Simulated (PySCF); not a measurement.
Br2Zn (SMILES [Br][Zn][Br]), singlet, at a GFN2-xTB geometry (such geometries of metal compounds can be far from the true shape).

The PySCF input:
```python
from pyscf import gto, scf, dft

mol = gto.M(
    atom='''
Zn   -0.00812161   -0.01195013   -0.01326557
Br   -0.24664341    1.76351145   -1.42520509
Br    0.25360479   -1.75326848    1.43657557
''',
    basis='sto-3g',
    verbose=3,
)

mf = dft.RKS(mol)
mf.xc = 'wb97m_v'
mf.grids.atom_grid = (99, 590)
mf.grids.prune = None
mf.kernel()
```

Task: Give the total energy at the level WB97M-V/STO-3G (PySCF).

Result: -6850.9751 Eh

Task: What Mulliken (on the basis functions themselves) charges in atom order does WB97M-V/STO-3G give?

Result: Zn1 0.46, Br2 -0.23, Br3 -0.23
